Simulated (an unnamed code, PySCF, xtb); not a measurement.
Isomers of C2H5NSi. Gas-phase values, no solvent. One relaxed conformer stands for each flexible species; it need not be the lowest. Strings in code marks are SMILES.

Quantity: electronic energy of isomers of C2H5NSi relative to `N#CC[SiH3]`, in eV. The restricted reference of `C=NC=[SiH2]`, `C[SiH]=C=N`, `C=CN=[SiH2]` and `C=N[SiH]=C` is unstable towards unrestricted orbitals.

Level 1: frozen-core CCSD(T)/cc-pVTZ // B3LYP-D3(BJ)/def2-TZVP (unnamed code)
Level 2: M06-2X/def2-TZVP // B3LYP-D3(BJ)/def2-TZVP (PySCF)
Level 3: PBE-D3(BJ)/def2-TZVP // B3LYP-D3(BJ)/def2-TZVP (PySCF)
Level 4: GFN2-xTB (xtb)

| species | level 2 | level 3 | level 4 |
|---|---|---|---|
| `C1=[SiH]CN1` | 2.00 | 1.54 | 2.04 |
| `C#CN[SiH3]` | 1.10 | 1.22 | 0.222 |
| `CN=C=[SiH2]` | 1.77 | 1.50 | 1.68 |
| `C=CN=[SiH2]` (C–C–N–Si torsion 55°) | 1.35 | 1.10 | -0.378 |
| `C=NC=[SiH2]` (C–N–C–Si torsion 180°) | 2.09 | 1.73 | 1.28 |
| `C#C[SiH2]N` | 0.247 | 0.413 | 0.67 |
| `C[SiH]=C=N` | 1.63 | 1.16 | 2.18 |
| `NC#C[SiH3]` | 1.23 | 1.18 | 0.93 |
| `C=N[SiH]=C` (C–N–Si–C torsion 47°) | 1.29 | 1.12 | 1.24 |

Problem. What does level 1 give for each?

Solution. 
- `C1=[SiH]CN1`: 2.06
- `C#CN[SiH3]`: 1.32
- `CN=C=[SiH2]`: 1.88
- `C=CN=[SiH2]` (C–C–N–Si torsion 55°): 1.45
- `C=NC=[SiH2]` (C–N–C–Si torsion 180°): 2.10
- `C#C[SiH2]N`: 0.348
- `C[SiH]=C=N`: 1.62
- `NC#C[SiH3]`: 1.37
- `C=N[SiH]=C` (C–N–Si–C torsion 47°): 1.40
